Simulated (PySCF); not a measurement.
Dipole moment (D) of eight compounds of closed-shell metals: PBE beside HF, computed with PySCF for isolated molecules in the bases named; differences from unrounded values. The eight are the first of their class met in an unordered collection, after screening for sound electronic states; none was chosen by its value, except that the dipole had to exceed 0.05 D. Each molecule has one DFT geometry for both levels.

```
molecule                                                                                                                                               basis    HF   PBE  difference
------------------------------------------------------------------------------------------------------------------------------------------------  ----------  ----  ----  ----------
Be(SeH)(GeH3) (BeGeH4Se), SMILES [GeH3][Be][SeH]                                                                                                  def2-TZVPD  0.57  0.66        0.10
Al(Br)(OMe)(NH2) (CH₅AlBrNO), SMILES C[O][Al]([NH2])[Br]                                                                                           def2-TZVP  1.39  1.44        0.05
Al(F)(Me)2(SH2) (C2H8AlFS), SMILES S.[CH3][Al]([CH3])[F] (of its parts, which are bonded in the computed structure), neutral, multiplicity 1       def2-TZVP  3.19  3.03       -0.15
Ga(H)(Cl)(Et) (C₂H₆ClGa), SMILES C[CH2][GaH][Cl]                                                                                                   def2-TZVP  2.73  2.56       -0.17
Al(F)2(OH)(AsH3) (AlAsF2H4O), SMILES [AsH3].[OH][Al]([F])[F] (of its parts, which are bonded in the computed structure), neutral, multiplicity 1   def2-TZVP  4.30  4.17       -0.13
C3H9MgN, SMILES C[CH](C)[Mg][NH2]                                                                                                                  def2-TZVP  0.54  0.38       -0.17
Al(F)(Cl)(OMe) (CH₃AlClFO), SMILES [O]([Al]([F])[Cl])C                                                                                             def2-TZVP  2.02  1.85       -0.17
Al(H)2(Me)(AsH3) (CH8AlAs), SMILES [AsH3].[AlH2][CH3] (of its parts, which are bonded in the computed structure), neutral, multiplicity 1          def2-TZVP  3.93  3.58       -0.34
```

PBE lies below HF in 6 and above it in 2 of the eight; the mean signed difference is -0.12 and the largest -0.34 D.
